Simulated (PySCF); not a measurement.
Al(H)2(F)(HNMe2) (C2H9AlFN), SMILES CNC.[F][AlH2] (of its parts, which are bonded in the computed structure), neutral, multiplicity 1.

The structure is a stationary point at PBE0-D3(BJ)/def2-SVP.

These are PBE/def2-TZVP in PySCF values and carry that method's errors.

Isolated molecule, no solvent.

The total energy comes out as -478.41990 hartree and the highest occupied level comes out as -6.21 eV. The lowest empty level is -0.57 eV. The orbital gap is 5.64 eV and the dipole moment is 5.46 D. The quadrupole, principal values (traceless, Buckingham form, about the centre of nuclear charge) comes out as -2.42, -0.34, 2.77 D·Å and the mean static polarisability is 62.6 bohr³ (9.28 Å³). The polarisability, principal values is 57.5, 62.5, 67.9 bohr³.
